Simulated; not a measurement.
Calculated with an electronic-structure code (gas phase, PBE0-D4/def2-TZVP geometries, no zero-point term in ΔE). CBS: MP2 limit from def2 TZ/QZ plus the TZ coupled-cluster correction, frozen cores. DFT in def2-TZVPP. Each species was taken in one conformer, which may not be the lowest.

Consider the ligand exchange at a B–N bond: `CCNBN` + `[CH3][AlH][OH]` → `[CH3][AlH][O]BN` + `CCN`.

```json
{"level": "PBE-D4", "ΔE (kJ/mol)": "-15.7"}
{"level": "ωB97X-V", "ΔE (kJ/mol)": "-20.9"}
{"level": "ωB97M-V", "ΔE (kJ/mol)": "-20.2"}
{"level": "PBE", "ΔE (kJ/mol)": "-16.9"}
{"level": "r2SCAN", "ΔE (kJ/mol)": "-21.7"}
{"level": "SCS-MP2/def2-TZVPP", "ΔE (kJ/mol)": "-21.5"}
{"level": "CCSD/def2-TZVPP", "ΔE (kJ/mol)": "-22.9"}
{"level": "CCSD/CBS(def2)", "ΔE (kJ/mol)": "-22.1"}
```

Question: What does CCSD(T)/CBS give? (Estimate.)

Answer: the program gave: -20.3 kJ/mol. The listed levels differ from it by 4.6, -0.6, 0.1, 3.4, -1.4, -1.2, -2.6, -1.8 kJ/mol.

Largest T1 diagnostic among the species: 0.012.

In def2-TZVPP, CCSD(T) changes the Hartree–Fock value by +15.0 kJ/mol (the triples alone add +1.8 kJ/mol) and MP2 changes it by +18.1 kJ/mol.

CCSD(T)/CBS has its own doubt, a few kJ/mol and more with outer-core shells, so smaller differences from it don't rank the levels.

Wall-clock times of runs on species here (8 to 14 atoms): PBE-D4/def2-TZVPP single point (4 runs), 1.2 to 3.1 s each; CCSD(T)/def2-TZVPP single point (4 runs), 19 s to 3.3 min each. They ran on 2 to 4 threads of Arm Neoverse V1 or Arm Neoverse V2 (where recorded). Some hosts were shared, so the times are rough. The program was a development build.
